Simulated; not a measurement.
Ac I, 89 electrons, occupied as [Rn] 5f1 6d1 7p1 (not the ground configuration). Method: scalar-relativistic Kohn-Sham, LDA (Slater exchange, Perdew-Wang correlation), spin-unpolarised, spherical densities, finite nucleus; Fermi nuclear charge, rms radius 5.6697 fm; computed with a radial shooting solver on a logarithmic mesh with Libxc functionals.

Unscreened Slater integrals over Kohn-Sham orbitals (eV).

F0(5f,5f): 8.0432
F2(5f,5f): 3.2823
F4(5f,5f): 2.0089
F6(5f,5f): 1.4348
F0(5f,7p): 4.4608
F2(5f,7p): 1.1954
G2(5f,7p): 0.68839
G4(5f,7p): 0.49575
F0(5f,6d): 6.9421
F2(5f,6d): 2.6027
F4(5f,6d): 1.5036
G1(5f,6d): 2.6277
G3(5f,6d): 1.6109
G5(5f,6d): 1.1262
F0(5f,6p): 9.7718
F2(5f,6p): 4.3539
G2(5f,6p): 3.5071
G4(5f,6p): 2.4279
F0(7p,7p): 3.9278
F2(7p,7p): 2.1278
F0(7p,6d): 4.6679
F2(7p,6d): 1.8376
G1(7p,6d): 1.4285
G3(7p,6d): 0.98436
F0(7p,6p): 5.0051
F2(7p,6p): 1.0343
G0(7p,6p): 0.17261
G2(7p,6p): 0.23510
F0(6d,6d): 6.8407
F2(6d,6d): 3.4783
F4(6d,6d): 2.2625
F0(6d,6p): 8.4055
F2(6d,6p): 3.5729
G1(6d,6p): 3.5891
G3(6d,6p): 2.2323
F0(6p,6p): 12.250
F2(6p,6p): 6.6717

Derived for the open shells (J is the average intra-shell exchange parameter used in DFT+U). 5f: F4/F2 = 0.612, F6/F2 = 0.437, J = (286 F2 + 195 F4 + 250 F6)/6435 = 0.2625 eV. 6d: Racah B = F2/49 - 5 F4/441 = 0.04533 eV, C = 35 F4/441 = 0.1796 eV, C/B = 3.96, F4/F2 = 0.650, J = (F2 + F4)/14 = 0.4101 eV. 7p: J = F2/5 = 0.4256 eV.

Time and hardware: the run behind this needed 0.31 s of wall time on one thread (processor not recorded).
